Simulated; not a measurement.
Reaction (ligand exchange at the Si–O bond): `FCO[SiH3]` + `[AlH2][SeH]` → `[AlH2][Se][SiH3]` + `OCF`

Isolated molecules relaxed with PBE0-D4/def2-TZVP; ΔE leaves out vibrations. CCSD(T)/CBS adds triple-zeta CCSD(T) − MP2 to the extrapolated MP2 energy (def2 sets, frozen cores). DFT in def2-TZVPP. For Se outer-core shells are correlated without core-valence functions, which leaves a few kJ/mol of doubt a bond. Scalar relativity is left out up to krypton. Each species was taken in one conformer, which may not be the lowest.

`FCO[SiH3]`:

Z-matrix (Å, degrees):
```
C
O 1 1.369
F 1 1.378 2 110.6
H 1 1.098 2 111.9 3 118.7
H 1 1.092 2 108.7 3 -117.9
Si 2 1.660 1 124.0 3 -63.6
H 6 1.480 2 105.6 1 -159.4
H 6 1.482 2 111.6 1 80.8
H 6 1.488 2 109.0 1 -40.2
```

`[AlH2][SeH]`:

Z-matrix (Å, degrees):
```
Al
Se 1 2.314
H 1 1.579 2 116.3
H 1 1.580 2 119.2 3 180.0
H 2 1.469 1 92.2 3 179.9
```

`[AlH2][Se][SiH3]`:

```xyz
8

Al   -0.266   -1.865   -0.322
Se   -1.477   -0.147    0.639
Si    0.126    1.440    0.285
H     1.170   -1.537   -0.900
H    -0.932   -3.296   -0.358
H    -0.411    2.710    0.833
H     0.403    1.604   -1.164
H     1.387    1.091    0.986
```

`OCF`:

```xyz
6

O    -0.513    0.883    0.357
C     0.304   -0.103   -0.129
F    -0.307   -0.792   -1.158
H    -1.244    0.483    0.836
H     0.566   -0.852    0.628
H     1.194    0.380   -0.534
```

```json
{"level": "LDA (SPW92)", "ΔE (kJ/mol)": "10.7", "difference from CCSD(T)/CBS": "-4.3"}
{"level": "PBE-D4", "ΔE (kJ/mol)": "4.2", "difference from CCSD(T)/CBS": "-10.8"}
{"level": "BLYP-D4", "ΔE (kJ/mol)": "20.2", "difference from CCSD(T)/CBS": "5.2"}
{"level": "r2SCANh-D4", "ΔE (kJ/mol)": "13.9", "difference from CCSD(T)/CBS": "-1.1"}
{"level": "PBE-QIDH", "ΔE (kJ/mol)": "10.7", "difference from CCSD(T)/CBS": "-4.3"}
{"level": "PBE", "ΔE (kJ/mol)": "6.5", "difference from CCSD(T)/CBS": "-8.5"}
{"level": "revPBE", "ΔE (kJ/mol)": "5.3", "difference from CCSD(T)/CBS": "-9.7"}
{"level": "BLYP", "ΔE (kJ/mol)": "24.3", "difference from CCSD(T)/CBS": "9.3"}
{"level": "r2SCAN", "ΔE (kJ/mol)": "14.9", "difference from CCSD(T)/CBS": "-0.1"}
{"level": "LC-ωPBE", "ΔE (kJ/mol)": "13.7", "difference from CCSD(T)/CBS": "-1.3"}
{"level": "RPA@PBE/def2-TZVPP", "ΔE (kJ/mol)": "23.6", "difference from CCSD(T)/CBS": "8.6"}
{"level": "MP2/def2-SVP", "ΔE (kJ/mol)": "16.6", "difference from CCSD(T)/CBS": "1.6"}
{"level": "SCS-MP2/def2-TZVPP", "ΔE (kJ/mol)": "21.7", "difference from CCSD(T)/CBS": "6.7"}
{"level": "CCSD(T)/def2-TZVPP", "ΔE (kJ/mol)": "19.1", "difference from CCSD(T)/CBS": "4.1"}
{"level": "HF/def2-QZVPP", "ΔE (kJ/mol)": "34.3", "difference from CCSD(T)/CBS": "19.3"}
{"level": "CCSD/CBS(def2)", "ΔE (kJ/mol)": "17.6", "difference from CCSD(T)/CBS": "2.6"}
{"level": "CCSD(T)/CBS", "ΔE (kJ/mol)": "15.0", "difference from CCSD(T)/CBS": "0"}
```

Largest T1 diagnostic among the species: 0.012.

Leaving LDA and LC-ωPBE aside and taking each functional with its dispersion term where it has one, the values, not all of them listed here, spread over 22.7 kJ/mol, from PBE-D4 to CAM-B3LYP-D4. LDA lies +4.3 kJ/mol from PBE without D4. At CCSD(T), def2-SVP lies +4.9 kJ/mol from the extrapolated value and def2-TZVPP +4.1 kJ/mol.

CCSD(T)/CBS has its own doubt, a few kJ/mol and more with outer-core shells, so smaller differences from it don't rank the levels.

Wall times of runs on species here (5 to 9 atoms): BLYP-D4/def2-TZVPP single point (4 runs), 0.75 to 2.8 s each; CCSD(T)/def2-SVP single point (4 runs), 0.6 to 4 s each; CAM-B3LYP-D4/def2-TZVPP single point (4 runs), 1.1 to 5 s each; r2SCANh-D4/def2-TZVPP single point (4 runs), 1.5 to 8 s each; PBE0-D4/def2-TZVP relaxation (4 runs), 6.5 to 77 s each; PBE0-D4/def2-TZVP vibrational analysis (4 runs), 24 s to 2.5 min each. They ran on 2 threads of Arm Neoverse V1 (where recorded). Some hosts were shared, so the times are rough. The program was a development build.
